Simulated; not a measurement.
Reactions of `B[SiH](F)Cl`.

Computed with an electronic-structure code on PBE0-D4/def2-TZVP structures; ΔE is electronic, products minus reactants. CCSD(T)/CBS adds triple-zeta CCSD(T) − MP2 to the extrapolated MP2 energy (def2 sets, frozen cores). This one scheme is used for every species. Double bonds are as drawn, so ΔE can hold a change between cis and trans. Functionals use def2-TZVPP. def2 core potentials past Kr. For Br, Ge, I outer-core shells are correlated without core-valence functions, which leaves a few kJ/mol of doubt a bond. Scalar relativity is left out up to krypton. Each species was taken in one conformer, which may not be the lowest. Close contacts that the SMILES don't draw, and that count in the energies: Br···B 2.66 Å in `B[SiH](F)Br`; Br···B 2.50 Å in `B[SiH](Cl)Br`.

```tsv
reaction	CCSD(T)/CBS(def2) (eV)
`B[SiH](F)Cl` + HI → `BI` + `F[SiH2]Cl`	-1.03
`B[SiH](F)Cl` + `O=C=[N][AlH][Cl]` → `B[SiH2]Cl` + `O=C=[N][Al]([F])[Cl]`	-0.39
`B[SiH](F)Cl` + `F/C=C(\F)Br` → `B[SiH](F)Br` + `F/C=C(\F)Cl`	0.08
`B[SiH](F)Cl` + H₂ → `F[SiH2]Cl` + BH₃	?
`B[SiH](F)Cl` + `CS[S][GeH3]` → `F[SiH](Cl)[S][GeH3]` + `BSC`	?
`B[SiH](F)Cl` + CH₃SH → `CS[SiH](F)Cl` + BH₃	-0.89
`B[SiH](F)Cl` + `[NH2][GeH2][Cl]` → `F[SiH](Cl)[NH][GeH2][Cl]` + BH₃	?
`B[SiH](F)Cl` + `C[O][GeH2][Cl]` → `F[SiH](Cl)[GeH2][Cl]` + `BOC`	-1.55
`B[SiH](F)Cl` + `C1CC1` → `BC1CC1` + `F[SiH2]Cl`	-0.57
`B[SiH](F)Cl` + `C[Si]Br` → `B[SiH](Cl)Br` + `C[Si]F`	0.13
```

Question: Fill in the missing values. (Best estimate.)

Answer: The calculation gave: `B[SiH](F)Cl` + H₂ → `F[SiH2]Cl` + BH₃: -0.39 eV; `B[SiH](F)Cl` + `CS[S][GeH3]` → `F[SiH](Cl)[S][GeH3]` + `BSC`: -2.36 eV; `B[SiH](F)Cl` + `[NH2][GeH2][Cl]` → `F[SiH](Cl)[NH][GeH2][Cl]` + BH₃: -1.04 eV.

Largest T1 diagnostic: 0.015, for `O=C=[N][AlH][Cl]`.

Wall times of runs on species here (2 to 11 atoms): PBE0-D4/def2-TZVPP single point (27 runs), 0.05 to 7 s each on 2 to 4 threads, plus one NVIDIA H100 GPU for one of the runs; PBE0-D4/def2-TZVP vibrational analysis (25 runs), 0.15 s to 4.3 min each on 2 to 4 threads. They ran on various AMD EPYC, Arm Neoverse and Intel Xeon processors (where recorded). Some hosts and some GPUs were shared, so the times are rough. The program was a development build.
